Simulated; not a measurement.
A set of 12 reactions (redistribution), with CCSD(T)/CBS values in kJ/mol:

| reaction | ΔE |
| --- | --- |
| `[F][GeH2][SiH2][SiH3]` + `C[SiH2]O[SiH2]F` → `F[SiH2]O[SiH2][SiH3]` + `C[SiH2][GeH2][F]` | 23.5 |
| `[F][Sn][Cl]` + `B[SiH2]F` → `[F][Sn][F]` + `B[SiH2]Cl` | 56.4 |
| `[F][Al]1[CH2][GaH]1` + `B[Si](O)([SiH3])Cl` → `[Cl][Al]1[CH2][GaH]1` + `B[Si](O)(F)[SiH3]` | -24.1 |
| `N[Si](O)(O)[TeH]` + `OB(O)F` → `OB(O)[TeH]` + `N[Si](O)(O)F` | 6.3 |
| `OC(O)[SeH]` + `[SiH3]C[SiH2]C=S` → `S=C[SiH2][SeH]` + `OC(O)C[SiH3]` | -82.6 |
| `[OH][In]([SH])[SH]` + `[Cl][Cd][Cl]` → `[SH][In]([SH])[Cl]` + `[OH][Cd][Cl]` | 27.1 |
| `NBO[SiH3]` + `NCB(O)O` → `NB(N)O[SiH3]` + `CB(O)O` | -143.2 |
| `B[SiH](F)[SeH]` + `N[SiH](F)F` → `B[SiH](N)F` + `F[SiH](F)[SeH]` | 31.5 |
| `[CH3][AlH][CH2]CCl` + `BC[SiH2]CF` → `[F][AlH][CH2]CCl` + `BC[SiH2]CC` | -258.6 |
| `NBO[SiH3]` + `CO[Si]Br` → `NB(Br)O[SiH3]` + `CO[SiH]` | 78.0 |
| `[OH][Sn][O][SiH3]` + `[MgH][O][SiH3]` → `[SiH3][O][Sn][O][SiH3]` + `[OH][MgH]` | 17.3 |
| `B[SiH2]CCl` + `CO[SiH2]N[SiH2]O` → `BN[SiH2]OC` + `O[SiH2][SiH2]CCl` | -70.8 |

Calculated with an electronic-structure code (gas phase, PBE0-D4/def2-TZVP geometries, no zero-point term in ΔE). CBS: MP2 limit from def2 TZ/QZ plus the TZ coupled-cluster correction, frozen cores. This one scheme is used for every species. DFT in def2-TZVPP. B3LYP here is the variant with VWN-RPA as its local correlation; programs differ in this. def2 core potentials past Kr. For Br, Cd, Ga, Ge, In, Mg, Se, Sn, Te outer-core shells are correlated without core-valence functions, which leaves a few kJ/mol of doubt a bond. Scalar relativity is left out up to krypton. Each species was taken in one conformer, which may not be the lowest. Close contacts that the SMILES don't draw, and that count in the energies: Cl···B 2.33 Å in `B[Si](O)([SiH3])Cl`; Se···B 2.25 Å in `B[SiH](F)[SeH]`; Cl···B 2.22 Å in `B[SiH2]CCl`.

Problem. Give the mean, mean absolute and largest difference (level minus CCSD(T)/CBS, kJ/mol) for: PBE-D4, r2SCAN-D4, B3LYP-D4, ωB97X-V, B2PLYP, r2SCAN, MP2/def2-TZVPP, SCS-MP2/def2-TZVPP, CCSD(T)/def2-TZVPP, HF/def2-QZVPP, MP2/def2-QZVPP, SCS-MP2/def2-QZVPP, MP2/CBS(def2), CCSD/CBS(def2). (An estimate is asked.)

Solution. The program gave:
```
             level  mean  mean absolute  largest
            PBE-D4   7.2           10.3     24.2
         r2SCAN-D4   4.2            5.7     15.7
          B3LYP-D4   1.5            4.9     11.4
           ωB97X-V   0.5            3.2     11.9
            B2PLYP   0.6            3.3    -10.0
            r2SCAN   4.2            5.6     15.4
    MP2/def2-TZVPP   0.6            3.7     10.3
SCS-MP2/def2-TZVPP  -1.2            2.5     -5.2
CCSD(T)/def2-TZVPP   0.3            2.3     -5.2
     HF/def2-QZVPP  -9.4           15.0    -51.8
    MP2/def2-QZVPP   0.2            3.6    -11.9
SCS-MP2/def2-QZVPP  -1.6            2.0     -6.1
     MP2/CBS(def2)   0.3            3.7    -12.3
    CCSD/CBS(def2)  -2.0            2.7     -8.7
```

The largest T1 diagnostic in the set is 0.017, for `[F][Sn][F]` (customary mark 0.02).

CCSD(T)/CBS is a level of theory with its own doubt, and the functionals carry their triple-zeta basis error, so these figures describe this set and don't rank the functionals.

Wall times of runs on species here (3 to 16 atoms): PBE-D4/def2-TZVPP single point (47 runs), 0.45 to 4.7 s each on 2 to 4 threads, plus one NVIDIA H100 GPU for 2 of the runs; B3LYP-D4/def2-TZVPP single point (47 runs), 0.5 to 9 s each on 2 to 4 threads, plus one NVIDIA H100 GPU for 2 of the runs; wB97X-V/def2-TZVPP single point (47 runs), 1.4 to 15 s each on 2 to 4 threads, plus one NVIDIA H100 GPU for 2 of the runs; CCSD(T)/def2-QZVPP single point (5 runs), 6 to 22 s each on 2 to 4 threads, plus one NVIDIA H100 GPU for 3 of the runs; PBE0-D4/def2-TZVP relaxation (47 runs), 3.4 s to 4 min each on 2 to 4 threads, plus one NVIDIA H100 GPU for 2 of the runs; PBE0-D4/def2-TZVP vibrational analysis (36 runs), 4.2 s to 4.7 min each on 2 to 4 threads, plus one NVIDIA H100 GPU for one of the runs. They ran on various AMD EPYC, Arm Neoverse and Intel Xeon processors (where recorded). Some hosts and some GPUs were shared with other jobs. The program was a development build.
